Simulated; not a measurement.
Two isomers of C2H8BFSi: A = `CC([SiH3])BF`, B = `B[SiH](F)CC`.

Program: an electronic-structure code. Geometries: PBE0-D4/def2-TZVP. ΔE: electronic, gas phase. CBS: MP2 limit from def2 TZ/QZ plus the TZ coupled-cluster correction, frozen cores. Functionals use def2-TZVPP. Each species was taken in one conformer, which may not be the lowest.

Problem. Which isomer does CCSD(T)/CBS put lower? Give the gap. (Estimate.)

Solution. The program gave: A, by 53.4 kJ/mol.

Problem. Give E(B) − E(A) in kJ/mol with PBE-D4, MP2/def2-TZVPP, r2SCAN-D4, B2PLYP, ωB97M-V, CCSD(T)/def2-TZVPP, PBE0-D4. (Estimate.)

Solution. Computed: PBE-D4 61.5, MP2/def2-TZVPP 62.4, r2SCAN-D4 58.9, B2PLYP 56.2, ωB97M-V 61.3, CCSD(T)/def2-TZVPP 58.3, PBE0-D4 59.4. None reverses the order clearly.

Largest T1 diagnostic: 0.012.

In def2-TZVPP, CCSD(T) changes the Hartree–Fock value by +13.0 kJ/mol (the triples alone add +3.5 kJ/mol) and MP2 changes it by +17.1 kJ/mol.

Wall times of runs on species here (13 atoms): PBE-D4/def2-TZVPP single point (2 runs), 2.4 to 2.5 s each; PBE0-D4/def2-TZVP vibrational analysis, 2.5 min. They ran on 4 threads of Arm Neoverse V2 or Intel Xeon 6975P-C. The hosts were shared, so the times are rough. The program was a development build.
